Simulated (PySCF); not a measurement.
C3H7O, charge -1, singlet, geometry from GFN2-xTB (a state made from the parent by changing its charge) (in this run its highest filled SCF level lies above zero, so its values depend strongly on the basis, on diffuse functions most of all); PBE-D3BJM/STO-3G (PySCF).

Input for PySCF:
```python
from pyscf import gto, scf, dft

mol = gto.Mole()
mol.atom = '''
    C    -1.12756485   -0.86254640   -0.00779438
    C    -0.07437412    0.29509857   -0.23654507
    C     1.33993498   -0.41286726   -0.22263065
    O    -0.18679928    1.30115493    0.57799842
    H    -0.98941245   -1.28728552    0.98628130
    H    -1.02648925   -1.65506640   -0.75421189
    H    -2.13317199   -0.44792335   -0.06537123
    H    -0.22350034    0.57876120   -1.35559147
    H     1.52767070   -0.82857028    0.76712799
    H     1.39943842   -1.21296341   -0.96542862
    H     2.11188314    0.32569888   -0.43497280
'''
mol.basis = 'sto-3g'
mol.charge = -1
mol.verbose = 4
mol.build()

mf = dft.RKS(mol)
mf.xc = 'pbe'
mf.disp = 'd3bjm'
mf.kernel()
```

Q: What does PySCF print? Leave out banner, timings and long lists.

A: 
```
PySCF version 2.14.0

[INPUT] verbose = 4
[INPUT] num. atoms = 11
[INPUT] num. electrons = 34
[INPUT] charge = -1
[INPUT] spin (= nelec alpha-beta = 2S) = 0
[INPUT] symmetry False subgroup None
[INPUT] Mole.unit = angstrom
[INPUT] Symbol           X                Y                Z      unit          X                Y                Z       unit  Magmom
[INPUT]  1 C     -1.127564850000  -0.862546400000  -0.007794380000 AA   -2.130788754186  -1.629976465730  -0.014729243511 Bohr   0.0
[INPUT]  2 C     -0.074374120000   0.295098570000  -0.236545070000 AA   -0.140546717556   0.557655477051  -0.447005398416 Bohr   0.0
[INPUT]  3 C      1.339934980000  -0.412867260000  -0.222630650000 AA    2.532110136925  -0.780206047200  -0.420710955434 Bohr   0.0
[INPUT]  4 O     -0.186799280000   1.301154930000   0.577998420000 AA   -0.352999479466   2.458826463328   1.092258714231 Bohr   0.0
[INPUT]  5 H     -0.989412450000  -1.287285520000   0.986281300000 AA   -1.869718554735  -2.432617076918   1.863801538780 Bohr   0.0
[INPUT]  6 H     -1.026489250000  -1.655066400000  -0.754211890000 AA   -1.939783552310  -3.127622213970  -1.425253911991 Bohr   0.0
[INPUT]  7 H     -2.133171990000  -0.447923350000  -0.065371230000 AA   -4.031110837693  -0.846452456298  -0.123533721126 Bohr   0.0
[INPUT]  8 H     -0.223500340000   0.578761200000  -1.355591470000 AA   -0.422354431347   1.093700159525  -2.561696615097 Bohr   0.0
[INPUT]  9 H      1.527670700000  -0.828570280000   0.767127990000 AA    2.886879231523  -1.565770904154   1.449661803588 Bohr   0.0
[INPUT] 10 H      1.399438420000  -1.212963410000  -0.965428620000 AA    2.644555341994  -2.292168644019  -1.824395684617 Bohr   0.0
[INPUT] 11 H      2.111883140000   0.325698880000  -0.434972800000 AA    3.990880741686   0.615481682278  -0.821979463635 Bohr   0.0

nuclear repulsion = 125.542207333443
number of shells = 19
number of NR pGTOs = 81
number of NR cGTOs = 27
basis = sto-3g
ecp = {}

******** <class 'pyscf.dft.rks.RKS'> ********
method = RKS
initial guess = minao
damping factor = 0
level_shift factor = 0
DIIS = <class 'pyscf.scf.diis.CDIIS'>
diis_start_cycle = 1
diis_space = 8
diis_damp = 0
SCF conv_tol = 1e-09
SCF conv_tol_grad = None
SCF max_cycles = 50
direct_scf = True
direct_scf_tol = 1e-13
XC library pyscf.dft.libxc version 7.1.2
    S. Lehtola, C. Steigemann, M. J. T. Oliveira, and M. A. L. Marques,  SoftwareX 7, 1–5 (2018)
XC functionals = pbe
    J. P. Perdew, K. Burke, and M. Ernzerhof,  Phys. Rev. Lett. 77, 3865 (1996)
    J. P. Perdew, K. Burke, and M. Ernzerhof,  Phys. Rev. Lett. 78, 1396 (1997)
    J. P. Perdew, K. Burke, and M. Ernzerhof,  Phys. Rev. Lett. 77, 3865 (1996)
    J. P. Perdew, K. Burke, and M. Ernzerhof,  Phys. Rev. Lett. 78, 1396 (1997)
radial grids:
    Treutler-Ahlrichs [JCP 102, 346 (1995); DOI:10.1063/1.469408] (M4) radial grids

becke partition: Becke, JCP 88, 2547 (1988); DOI:10.1063/1.454033
pruning grids: <function nwchem_prune>
grids dens level: 3
symmetrized grids: False
atomic radii adjust function: <function treutler_atomic_radii_adjust>
small_rho_cutoff = 0
Set gradient conv threshold to 3.16228e-05
Initial guess from minao.
tot grids = 125096
Calc dispersion correction with DFTD3.
Parameters: xc=pbe, version=d3bjm, atm=False
init E= -191.104476524585
  HOMO = -0.24593534719709  LUMO = 0.239578041545995  gap/eV = 13.21149
cycle= 1 E= -190.638713965295  delta_E= 0.466  |g|= 0.652  |ddm|= 3.95
  HOMO = 0.530818655520934  LUMO = 0.589811948436607  gap/eV = 1.60529
cycle= 2 E= -188.264958484233  delta_E= 2.37  |g|= 2.99  |ddm|= 5.43
  HOMO = 0.40133129634966  LUMO = 0.630885949671175  gap/eV = 6.24650
cycle= 3 E= -190.810510912756  delta_E= -2.55  |g|= 0.248  |ddm|= 4.29
  HOMO = 0.351729173152359  LUMO = 0.592454943221068  gap/eV = 6.55048
cycle= 4 E= -190.828202785772  delta_E= -0.0177  |g|= 0.117  |ddm|= 0.446
  HOMO = 0.343193676260222  LUMO = 0.601948799797779  gap/eV = 7.04109
cycle= 5 E= -190.832319292105  delta_E= -0.00412  |g|= 0.0167  |ddm|= 0.172
  HOMO = 0.34376646801467  LUMO = 0.602063293167099  gap/eV = 7.02861
cycle= 6 E= -190.832383108789  delta_E= -6.38e-05  |g|= 0.00666  |ddm|= 0.018
  HOMO = 0.34235769956223  LUMO = 0.602158550230373  gap/eV = 7.06954
cycle= 7 E= -190.832399767547  delta_E= -1.67e-05  |g|= 0.000873  |ddm|= 0.013
  HOMO = 0.342227089623772  LUMO = 0.60222368840858  gap/eV = 7.07487
cycle= 8 E= -190.832400108728  delta_E= -3.41e-07  |g|= 5.47e-05  |ddm|= 0.00218
  HOMO = 0.342230029251084  LUMO = 0.602222068660801  gap/eV = 7.07474
cycle= 9 E= -190.832400110114  delta_E= -1.39e-09  |g|= 5.02e-06  |ddm|= 0.000128
  HOMO = 0.34223078272334  LUMO = 0.602222280192991  gap/eV = 7.07473
cycle= 10 E= -190.832400110124  delta_E= -1.07e-11  |g|= 1.84e-06  |ddm|= 1.03e-05
  HOMO = 0.342231525693443  LUMO = 0.602222021325768  gap/eV = 7.07470
Extra cycle  E= -190.83240011012  delta_E= 4.83e-12  |g|= 4.2e-06  |ddm|= 9.94e-06
converged SCF energy = -190.83240011012
```
